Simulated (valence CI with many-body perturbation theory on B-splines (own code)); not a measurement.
Which ion has this spectrum?

A relativistic CI+MBPT calculation for an atom or ion with 73 electrons gives these levels (cm⁻¹):

| J | Parity | E | g |
| --- | --- | --- | --- |
| 5/2 | even | 0 | 1.23 |
| 5/2 | even | 400904 | 1.32 |
| 7/2 | even | 433154 | 1.18 |
| 3/2 | even | 438030 | 1.11 |
| 11/2 | even | 441563 | 1.09 |
| 9/2 | even | 454763 | 1.13 |
| 5/2 | even | 465149 | 1.12 |
| 7/2 | even | 476396 | 1.06 |
| 1/2 | even | 478215 | 1.70 |
| 3/2 | even | 529646 | 0.81 |
| 5/2 | even | 830076 | 1.35 |
| 7/2 | even | 856994 | 1.21 |
| 11/2 | even | 862334 | 1.10 |
| 9/2 | even | 865806 | 1.15 |

The energies are calculated, and their last digits are not significant.

Problem. Which is it?
A. Og45+
B. Mc42+
C. Ts44+
D. Lv43+

Solution. A. Og45+, ground level (5d3/2^4 5d5/2) J=5/2.

Timing: the run behind this took 7.3 min of wall time on one thread of Intel Xeon at 2.3 GHz. The host was shared with other jobs, which can slow a run.
